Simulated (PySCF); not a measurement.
SSi, charge +1, doublet, geometry from GFN2-xTB (a state made from the parent by changing its charge; the spin is typed, not shown lowest).

PySCF was given this input:
```python
from pyscf import gto, scf, mcscf
import numpy

mol = gto.Mole()
mol.atom = '''
    Si   -0.000000   -0.000000   -1.090427
    S     0.000000    0.000000    0.954123
'''
mol.basis = '6-31g'
mol.charge = 1
mol.spin = 1
mol.verbose = 4
mol.build()

mf = scf.ROHF(mol)
mf.kernel()
mc = mcscf.CASSCF(mf, 5, 5)
mc.kernel()
occ = numpy.linalg.eigvalsh(mc.fcisolver.make_rdm1(mc.ci, mc.ncas, mc.nelecas))[::-1]
ss = mc.fcisolver.spin_square(mc.ci, mc.ncas, mc.nelecas)[0]
print('natural occupations', occ.round(4), ' <S^2>', round(ss, 4))
```

Task: What nuclear repulsion energy does PySCF with CASSCF(5,5)/6-31G give?

Result: 57.9764 Eh

Task: What is the computed natural occupations of the active orbitals (CASSCF(5,5)/6-31G)?

Result: 1.89, 1.89, 1.00, 0.11, 0.11

Task: What SCF-reference Mulliken (on the basis functions themselves) charges in atom order does CASSCF(5,5)/6-31G give?

Result: Si1 1.05, S2 -0.05

Task: What is the computed total energy (CASSCF(5,5)/6-31G)?

Result: -686.064885 Ha

These values belong to the state on which the SCF converged, which isn't shown to be the lowest.
